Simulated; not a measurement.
Ionisation ladder of uranium, from U LXXXIX to U XCII. Each ion is in the ground configuration listed by NIST, and IE = E(next ion) - E(this ion), with E = 0 for the bare nucleus. All-electron calculation, scalar-relativistic Kohn-Sham, LDA (Slater exchange, VWN5 correlation), spin-polarised, spherical densities, finite nucleus; open shells are filled with parallel spins first (spin-orbit coupling, left out, can overturn this in heavy ions); Fermi nuclear charge, rms radius 5.8571 fm. Program: a radial shooting solver on a logarithmic mesh with Libxc functionals.

| species | configuration | E (hartree) | IE, Delta-SCF (eV) | -e(HOMO) (eV) | HOMO | <r> HOMO (bohr) | IE, NIST (eV) | kind | error (eV) |
|---|---|---|---|---|---|---|---|---|---|
| U LXXXIX | [He] 2s2 | -12029.9728 | 32454 | 32288 | 2s | 0.0554 | 32400 | theory | +54.4 |
| U XC | [He] 2s1 | -10837.2963 | 32906 | 32736 | 2s up | 0.0552 | 32837 | theory | +69.4 |
| U XCI | [He] | -9628.0282 | 130035 | 129353 | 1s | 0.0136 | 129570 | theory | +465.3 |
| U XCII | 1s1 | -4849.3239 | 131957 | 131271 | 1s up | 0.0135 | 131816.2 | theory | +140.6 |

Reference values: NIST Atomic Spectra Database (exp. = measured, semi-emp. = semi-empirical, theory = theoretical value adopted there). Errors are taken from the NIST values before rounding. The ionisation energy per charge of the ion left behind rises most, in proportion, at U XCI ([He]), from 365.62 to 1429.0 eV.

Run times: 4 timed runs behind this needed 0.03 to 0.05 s of wall time each, on one thread (processor not recorded).
